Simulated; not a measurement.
Reactions of `[BH2][GeH2][CH2][SiH3]`.

Isolated molecules relaxed with PBE0-D4/def2-TZVP; ΔE leaves out vibrations. CCSD(T)/CBS adds triple-zeta CCSD(T) − MP2 to the extrapolated MP2 energy (def2 sets, frozen cores). This one scheme is used for every species, atoms too. Functionals use def2-TZVPP. No spin–orbit coupling; open shells (•) take unrestricted orbitals. Spin–orbit coupling would lower the free atoms: a little for B, C, Si; clearly for Ge. Bonds to Br, Ge are less sure, by a few kJ/mol each and by 10 to 20 or more in all where they break to atoms, as the def2 sets lack core-valence functions. Scalar relativity is left out up to krypton. One conformer a species, not always the lowest.

| reaction | ωB97X-V (kcal/mol) | ωB97M-V (kcal/mol) | CCSD/CBS(def2) (kcal/mol) | PBE0-D4 (kcal/mol) |
| --- | --- | --- | --- | --- |
| `[BH2][GeH2][CH2][SiH3]` → B• + C• + Ge• + 9 H• + Si• | 981.9 | 975.2 | 968.3 | 969.8 |
| `[BH2][GeH2][CH2][SiH3]` + NH₃ → `[NH2][GeH2][CH2][SiH3]` + BH₃ | -3.1 | -3.0 | -2.1 | -0.6 |
| `[BH2][GeH2][CH2][SiH3]` + HBr → `[BH2][GeH2][Br]` + `C[SiH3]` | -23.6 | -23.4 | -22.5 | -23.4 |
| `[BH2][GeH2][CH2][SiH3]` + `CB(N)O` → `[NH2][GeH2][CH2][SiH3]` + `BB(C)O` | 28.3 | 29.4 | 29.8 | 29.6 |
| `[BH2][GeH2][CH2][SiH3]` + H₂O → `[OH][GeH2][CH2][SiH3]` + BH₃ | -9.6 | -9.1 | -7.6 | -6.3 |
| `[BH2][GeH2][CH2][SiH3]` + `FCN[SiH2][SiH3]` → `[BH2][GeH2][SiH2][SiH3]` + `FCNC[SiH3]` | 18.1 | 18.9 | 19.4 | 15.5 |
| `[BH2][GeH2][CH2][SiH3]` + HCl → `[SiH3][CH2][GeH2][Cl]` + BH₃ | -21.7 | -21.8 | -20.5 | -19.9 |
| `[BH2][GeH2][CH2][SiH3]` + `OCCCCl` → `[OH][GeH2][CH2][SiH3]` + `BCCCCl` | -30.3 | -31.3 | -30.3 | -29.4 |
| `[BH2][GeH2][CH2][SiH3]` → `BC[SiH3]` + `[GeH2]` | 31.0 | 27.0 | 30.2 | 31.2 |
| `[BH2][GeH2][CH2][SiH3]` + `N[SiH2]O[SiH3]` → `[BH2][GeH2][SiH3]` + `N[SiH2]OC[SiH3]` | 41.9 | 42.9 | 45.0 | 39.2 |

**Question.** Give the CCSD(T)/CBS values in the same order. (An estimate is asked.)

**Answer.** The program gave: 976.9, -1.9, -21.8, 29.6, -7.4, 19.0, -20.2, -30.5, 31.4, 44.4 kcal/mol.

Largest T1 diagnostic: 0.014, for B•.

Wall times of runs on species here (2 to 14 atoms): PBE0-D4/def2-TZVPP single point (23 runs), 0.2 to 4.8 s each on 2 to 4 threads; wB97X-V/def2-TZVPP single point (23 runs), 0.5 to 12 s each on 2 to 4 threads; PBE0-D4/def2-TZVP relaxation (23 runs), 0.65 s to 2.5 min each on 2 to 4 threads; CCSD(T)/def2-TZVPP single point (23 runs), 0.25 s to 8.6 min each on 2 to 4 threads, plus one NVIDIA H100 GPU for one of the runs. They ran on various AMD EPYC, Arm Neoverse and Intel Xeon processors (where recorded). Some hosts and some GPUs were shared with other jobs. The program was a development build.
